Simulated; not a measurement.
The gradient vanishes at this geometry of H8O2Si3 (drawn as O[SiH2][SiH2][SiH2]O).

```xyz
13

O     -0.6772    -1.3669     1.2095
Si     0.4753    -1.7027     0.0140
Si     0.4186     0.2038    -1.3648
Si    -0.1760     1.9676     0.0934
O     -1.3846     1.4314     1.1026
H     -0.8275    -2.0578     1.8740
H      0.1244    -2.9887    -0.6750
H      1.8227    -1.8951     0.6473
H     -0.6008    -0.0037    -2.4440
H      1.7618     0.3803    -2.0077
H     -0.7007     3.1639    -0.6328
H      1.0595     2.3832     0.8412
H     -1.2955     0.4848     1.3422
```
Charge 0, spin multiplicity 1.

Task: Minimum or saddle, according to PBE/def2-TZVP, restricted?

Result: Minimum. Vibrational wavenumbers (cm⁻¹): 50, 72, 137, 177, 207, 228, 367, 380, 388, 433, 528, 540, 613, 651, 695, 705, 772, 783, 808, 854, 877, 922, 924, 930, 1039, 2116, 2126, 2132, 2140, 2153, 2165, 3552, 3745.
